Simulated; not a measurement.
Reactions of `[BH2][SnH]([OH])[OH]`.

Calculated with an electronic-structure code (gas phase, PBE0-D4/def2-TZVP geometries, no zero-point term in ΔE). CBS: MP2 limit from def2 TZ/QZ plus the TZ coupled-cluster correction, frozen cores. This one scheme is used for every species. Open shells (•) are unrestricted, without spin–orbit coupling. Elements past krypton have def2 core potentials. For Se, Sn outer-core shells are correlated without core-valence functions, which leaves a few kJ/mol of doubt a bond. Scalar relativity is left out up to krypton. One conformer a species, not always the lowest.

```json
{"reaction": "`[BH2][SnH]([OH])[OH]` + H₂ → `[BH2][SnH2][OH]` + H₂O", "CCSD(T)/CBS(def2) (kJ/mol)": "13"}
{"reaction": "`[BH2][SnH]([OH])[OH]` + CH₄ → `[CH3][SnH]([OH])[OH]` + BH₃", "CCSD(T)/CBS(def2) (kJ/mol)": "?"}
{"reaction": "`[BH2][SnH]([OH])[OH]` + `CNBN` → `BNBNC` + `[OH][SnH2][OH]`", "CCSD(T)/CBS(def2) (kJ/mol)": "-132"}
{"reaction": "`[BH2][SnH]([OH])[OH]` + `C=C[SiH2]N` → `BN[SiH2]C=C` + `[OH][SnH2][OH]`", "CCSD(T)/CBS(def2) (kJ/mol)": "-153"}
{"reaction": "`[BH2][SnH]([OH])[OH]` + `CC[SeH]` → `B[Se]CC` + `[OH][SnH2][OH]`", "CCSD(T)/CBS(def2) (kJ/mol)": "?"}
{"reaction": "`[BH2][SnH]([OH])[OH]` → `[BH2]`• + `[OH][SnH][OH]`•", "CCSD(T)/CBS(def2) (kJ/mol)": "315"}
{"reaction": "`[BH2][SnH]([OH])[OH]` + CH₃OH → `C[O][SnH]([OH])[OH]` + BH₃", "CCSD(T)/CBS(def2) (kJ/mol)": "-39"}
```

Q: Fill in the missing values. (Estimate.)

A: The calculation gave: `[BH2][SnH]([OH])[OH]` + CH₄ → `[CH3][SnH]([OH])[OH]` + BH₃: +2.4 kJ/mol; `[BH2][SnH]([OH])[OH]` + `CC[SeH]` → `B[Se]CC` + `[OH][SnH2][OH]`: -112.6 kJ/mol.

Largest T1 diagnostic: 0.018, for `[OH][SnH][OH]`•.

Wall-clock times of runs on species here (2 to 13 atoms): PBE0-D4/def2-TZVP relaxation (18 runs), 0.15 s to 1.9 min each; PBE0-D4/def2-TZVP vibrational analysis (16 runs), 0.15 s to 5.3 min each. They ran on 2 to 4 threads of various AMD EPYC, Arm Neoverse and Intel Xeon processors (where recorded). Some hosts were shared, and the program was a development build.
